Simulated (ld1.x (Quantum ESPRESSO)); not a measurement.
# Pseudopotential generation for O (Z = 8): ultrasoft, PBE, non-relativistic.

ld1.x (Quantum ESPRESSO) 7.5 was run on this input:

```
&input
   title='O', zed=8., rel=0, dft='PBE', iswitch=3,
   config='[He] 2s1.5 2p4.5 3d-2',
   nld=3, rlderiv=1.55, eminld=-4.0, emaxld=5.0, deld=0.02
 /
 &inputp
   pseudotype=3, tm=.true., lloc=-1, rcloc=1.25,
   nlcc=.false.,
   file_pseudopw='O.UPF', file_wfcaegen='ae.wfc', file_wfcncgen='nc.wfc', file_beta='beta', file_chi='chi', file_wfcusgen='us.wfc'
 /
5
2S  1  0   1.50   0.00  0.30  0.35  0.0
2S  1  0   0.00  -1.00  0.30  0.35  0.0
2P  2  1   4.50   0.00  1.15  1.40  0.0
2P  2  1   0.00   2.90  1.15  1.40  0.0
3D  3  2  -2.00   0.05  1.00  1.40  0.0
 &test
   configts(1)='2s1.5 2p4.5'
 /
```

Command:

```bash
ld1.x < O.in > O.out
```

Output (shortened: banner, matrices, multipoles, cross overlaps and the repeated all-electron block are left out):

```
[... start of the log left out ...]
      Wfc-us  2P rcutus= 1.413  Estimated cut-off energy=    39.21 Ry

      Wfc   2P  rcut= 1.157  Using Troullier-Martins method
      Wfc-us  2P rcutus= 1.413  Estimated cut-off energy=    76.08 Ry

      Wfc   3D  rcut= 0.996  Using Troullier-Martins method
      Wfc-us  3D rcutus= 1.413  Estimated cut-off energy=    50.83 Ry

       Warning: n=1, l=0 expected 0 nodes, found 1
       Setting wfc to zero for this iteration
       (This warning will only be printed once per wavefunction)

       Zero norm: self consistency problem; state:  1 (l=  0, j=0.0)

     ------------------- End of pseudopotential generation -------------------

     Computing logarithmic derivative in   1.55166
       Zero norm: self consistency problem; state:  1 (l=  0, j=0.0)
       Zero norm: self consistency problem; state:  1 (l=  0, j=0.0)

       Warning: n=2, l=1 expected 0 nodes, found 1
       Setting wfc to zero for this iteration
       (This warning will only be printed once per wavefunction)

       Zero norm: self consistency problem; state:  2 (l=  1, j=0.0)
       Zero norm: self consistency problem; state:  1 (l=  0, j=0.0)
       Zero norm: self consistency problem; state:  2 (l=  1, j=0.0)
       Zero norm: self consistency problem; state:  1 (l=  0, j=0.0)
       Zero norm: self consistency problem; state:  2 (l=  1, j=0.0)

 %%%%%%%%%%%%%%%%%%%%%%%%%%%%%%%%%%%%%%%%%%%%%%%%%%%%%%%%%%%%%%%%%%%%%%%%%%%%%%
     Error in routine run_pseudo (1):
     Errors in PS-KS equation
 %%%%%%%%%%%%%%%%%%%%%%%%%%%%%%%%%%%%%%%%%%%%%%%%%%%%%%%%%%%%%%%%%%%%%%%%%%%%%%

     stopping ...
```

The run stopped because the pseudo-atom solver did not find the valence states with the expected number of nodes, which is the usual sign of a ghost state.

The run took about 1.2 s on one core of a shared server CPU.
